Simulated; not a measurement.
Results of a calculation; reference values are marked as such.
Pa, 91 electrons, occupied as [Rn] 5f2 7s2 7p1 (not the ground configuration).

Level of theory: scalar-relativistic Kohn-Sham, r2SCAN, spin-polarised, spherical densities, finite nucleus; open shells are filled with parallel spins first (spin-orbit coupling, left out, can overturn this in heavy ions); meta-GGA in the generalised Kohn-Sham scheme; Fermi nuclear charge, rms radius 5.6995 fm (a radial shooting solver on a logarithmic mesh with Libxc functionals).

Energy parts (eV):
part                       energy
total                  -739980.18
kinetic                 865378.17
electron-nucleus      -1868596.37
Hartree                 275833.55
exchange-correlation    -12595.53

Orbitals (lengths in bohr, moments of r in powers of bohr):
| orbital | occ. | eigenvalue (eV) | <1/r> | <r^4> | <r> | <r^2> |
|---|---|---|---|---|---|---|
| 1s up | 1 | -113019.7 | 120.2 | 2.079e-07 | 0.01388 | 0.0002702 |
| 1s down | 1 | -113019.7 | 120.2 | 2.079e-07 | 0.01388 | 0.0002702 |
| 2s up | 1 | -21082.27 | 28.35 | 0.00002861 | 0.05826 | 0.004040 |
| 2s down | 1 | -21082.28 | 28.35 | 0.00002861 | 0.05826 | 0.004040 |
| 2p up | 3 | -17587.71 | 23.82 | 0.00002577 | 0.05413 | 0.003592 |
| 2p down | 3 | -17587.71 | 23.82 | 0.00002577 | 0.05413 | 0.003592 |
| 3s up | 1 | -5318.863 | 10.47 | 0.001008 | 0.1502 | 0.02584 |
| 3s down | 1 | -5318.642 | 10.47 | 0.001008 | 0.1502 | 0.02584 |
| 3p up | 3 | -4342.310 | 9.190 | 0.001194 | 0.1542 | 0.02761 |
| 3p down | 3 | -4342.082 | 9.191 | 0.001194 | 0.1542 | 0.02761 |
| 3d up | 5 | -3476.323 | 8.528 | 0.0009232 | 0.1403 | 0.02300 |
| 3d down | 5 | -3476.153 | 8.528 | 0.0009231 | 0.1403 | 0.02300 |
| 4s up | 1 | -1355.450 | 4.558 | 0.02050 | 0.3258 | 0.1197 |
| 4s down | 1 | -1355.334 | 4.558 | 0.02050 | 0.3259 | 0.1197 |
| 4p up | 3 | -1035.083 | 4.027 | 0.02829 | 0.3502 | 0.1392 |
| 4p down | 3 | -1035.001 | 4.027 | 0.02829 | 0.3502 | 0.1392 |
| 4d up | 5 | -705.3006 | 3.635 | 0.03588 | 0.3640 | 0.1525 |
| 4d down | 5 | -705.2047 | 3.635 | 0.03587 | 0.3641 | 0.1525 |
| 4f up | 7 | -354.5640 | 3.285 | 0.04269 | 0.3624 | 0.1540 |
| 4f down | 7 | -354.3715 | 3.285 | 0.04262 | 0.3623 | 0.1540 |
| 5s up | 1 | -301.5094 | 2.033 | 0.3845 | 0.6845 | 0.5233 |
| 5s down | 1 | -300.8423 | 2.036 | 0.3824 | 0.6836 | 0.5220 |
| 5p up | 3 | -203.6019 | 1.759 | 0.6319 | 0.7695 | 0.6643 |
| 5p down | 3 | -202.6346 | 1.763 | 0.6276 | 0.7682 | 0.6620 |
| 5d up | 5 | -97.9400 | 1.454 | 1.338 | 0.9083 | 0.9376 |
| 5d down | 5 | -96.6219 | 1.458 | 1.331 | 0.9063 | 0.9339 |
| 5f up | 2 | -4.9743 | 0.8724 | 22.44 | 1.548 | 3.013 |
| 5f down | 0 | -3.4919 | 0.8618 | 26.03 | 1.583 | 3.186 |
| 6s up | 1 | -49.8028 | 0.8707 | 9.275 | 1.511 | 2.547 |
| 6s down | 1 | -48.4453 | 0.8645 | 9.584 | 1.520 | 2.582 |
| 6p up | 3 | -25.8863 | 0.7013 | 21.69 | 1.841 | 3.810 |
| 6p down | 3 | -24.8722 | 0.6934 | 22.76 | 1.859 | 3.890 |
| 7s up | 1 | -5.6531 | 0.3056 | 538.3 | 4.092 | 18.86 |
| 7s down | 1 | -5.0274 | 0.3124 | 484.1 | 4.007 | 18.01 |
| 7p up | 1 | -2.2510 | 0.2249 | 1708 | 5.454 | 33.46 |
| 7p down | 0 | -1.2846 | 0.2386 | 1337 | 5.174 | 29.96 |

The highest occupied level is 7p up at -2.251 eV. The configuration is held as typed, so some empty levels lie below it. Summed over all electrons, <r^2> = 124.2 bohr^2, which gives a Langevin (diamagnetic) susceptibility term of -98.4 x 10^-6 cm^3/mol.

The run behind this needed 0.37 s of wall time on one thread (processor not recorded).
